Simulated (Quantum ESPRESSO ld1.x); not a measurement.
All-electron atom: Es II in [Rn] 5f10 7s1 7p1 (not the ground configuration).

Calculated with ld1.x of Quantum ESPRESSO 7.5: Dirac Kohn-Sham, relativistic LDA (MacDonald-Vosko exchange, VWN5 correlation), spin-unpolarised, spherical densities, point nucleus; open shells are shared between the two j in proportion to 2j + 1.

Energy parts (eV):
total: -922466
kinetic: 1180755
electron-nucleus: -2430451
Hartree: 339269
exchange-correlation: -12039

Orbitals (lengths in bohr, moments of r in powers of bohr; r(90%) holds 90 % of the orbital's charge):
| orbital | occ. | eigenvalue (eV) | r(90%) |
|---|---|---|---|
| 1s1/2 | 2 | -137836 | 0.0229 |
| 2s1/2 | 2 | -26517.4 | 0.0804 |
| 2p1/2 | 2 | -25617.6 | 0.0692 |
| 2p3/2 | 4 | -20155.1 | 0.0840 |
| 3s1/2 | 2 | -6862.30 | 0.195 |
| 3p1/2 | 2 | -6456.66 | 0.187 |
| 3p3/2 | 4 | -5171.70 | 0.215 |
| 3d3/2 | 4 | -4555.56 | 0.191 |
| 3d5/2 | 6 | -4305.40 | 0.199 |
| 4s1/2 | 2 | -1830.55 | 0.408 |
| 4p1/2 | 2 | -1644.38 | 0.409 |
| 4p3/2 | 4 | -1296.58 | 0.462 |
| 4d3/2 | 4 | -1008.07 | 0.464 |
| 4d5/2 | 6 | -945.684 | 0.479 |
| 4f5/2 | 6 | -563.486 | 0.473 |
| 4f7/2 | 8 | -546.188 | 0.481 |
| 5s1/2 | 2 | -430.335 | 0.817 |
| 5p1/2 | 2 | -354.071 | 0.849 |
| 5p3/2 | 4 | -264.077 | 0.964 |
| 5d3/2 | 4 | -153.753 | 1.08 |
| 5d5/2 | 6 | -140.318 | 1.12 |
| 6s1/2 | 2 | -71.3026 | 1.80 |
| 6p1/2 | 2 | -48.4340 | 2.03 |
| 6p3/2 | 4 | -33.9536 | 2.41 |
| 5f5/2 | 4.28571 | -19.8296 | 1.73 |
| 5f7/2 | 5.71429 | -17.9265 | 1.79 |
| 7s1/2 | 1 | -12.1272 | 4.72 |
| 7p1/2 | 0.333333 | -7.9630 | 5.79 |
| 7p3/2 | 0.666667 | -6.4879 | 6.66 |

The highest occupied level is 7p3/2 at -6.488 eV. The density falls to 0.001 e/bohr^3 at r = 5.00 bohr. Summed over all electrons, <r^2> = 83.55 bohr^2, which gives a Langevin (diamagnetic) susceptibility term of -66.2 x 10^-6 cm^3/mol.

Cost: the calculation behind this needed 2.3 s of wall time on one thread (processor not recorded).
